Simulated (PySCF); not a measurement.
pent-4-yn-2-one (C₅H₆O), SMILES C#CCC(C)=O.

Geometry: r2SCAN-D4/def2-SVP. The values are those of a single conformer.

Two levels are set side by side: TDA-PBE/def2-SVPD (PySCF) and TDA-LC-ωPBE/def2-SVPD (PySCF). Vertical, same geometry. The lowest singlet is HOMO→LUMO 100 % with PBE and HOMO→LUMO 80 %, HOMO−2→LUMO 13 % with the other functional; states are paired by order. Differences are taken from unrounded values.

```json
[
 {"quantity": "lowest singlet excitation (eV)", "TDA-LC-ωPBE": "4.51", "TDA-PBE": "4.17", "TDA-PBE minus TDA-LC-ωPBE": "-0.34"},
 {"quantity": "lowest triplet excitation (TDA) (eV)", "TDA-LC-ωPBE": "3.89", "TDA-PBE": "3.65", "TDA-PBE minus TDA-LC-ωPBE": "-0.24"},
 {"quantity": "first bright state (f over 0.05) (eV)", "TDA-LC-ωPBE": "8.53", "TDA-PBE": "5.74", "TDA-PBE minus TDA-LC-ωPBE": "-2.79"},
 {"quantity": "its oscillator strength", "TDA-LC-ωPBE": "0.07", "TDA-PBE": "0.05", "TDA-PBE minus TDA-LC-ωPBE": "-0.02"}
]
```

A lower first singlet is the usual sign of a functional without exact exchange. Differences between two approximate levels are no errors against the true value.

Rough cost on one machine, each run with all the roots and properties that it gave: TDA-LC-ωPBE against TDA-PBE about 3 times.
